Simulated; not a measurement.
Species: Lr97+. Configuration: [He] 2s2 2p2. Calculated with a radial shooting solver on a logarithmic mesh with Libxc functionals: Dirac Kohn-Sham, exchange-only PBE, spin-unpolarised, spherical densities, finite nucleus; open shells fill j = l - 1/2 first; Fermi nuclear charge, rms radius 5.95 fm (estimated from 0.836 A^(1/3) + 0.57 fm).

Unscreened Slater integrals over Kohn-Sham orbitals (cm^-1). Large and small components are both included. Empty in this configuration: 2p3/2.

integral,value
"F0(2p1/2,2p1/2)",5597600
"F0(2p1/2,2s1/2)",4822300
"G1(2p1/2,2s1/2)",2245000
"F0(2p1/2,1s1/2)",7972800
"G1(2p1/2,1s1/2)",1165200
"F0(2p1/2,2p3/2)",4733400
"G2(2p1/2,2p3/2)",1832300
"F0(2s1/2,2s1/2)",4376600
"F0(2s1/2,1s1/2)",6554800
"G0(2s1/2,1s1/2)",969290
"F0(2s1/2,2p3/2)",4248800
"G1(2s1/2,2p3/2)",2400400
"F0(1s1/2,1s1/2)",1.8671e+07
"F0(1s1/2,2p3/2)",5764600
"G1(1s1/2,2p3/2)",875920
"F0(2p3/2,2p3/2)",4217800
"F2(2p3/2,2p3/2)",2003900

Timing: the calculation behind this needed 0.02 s of wall time on one thread (processor not recorded).
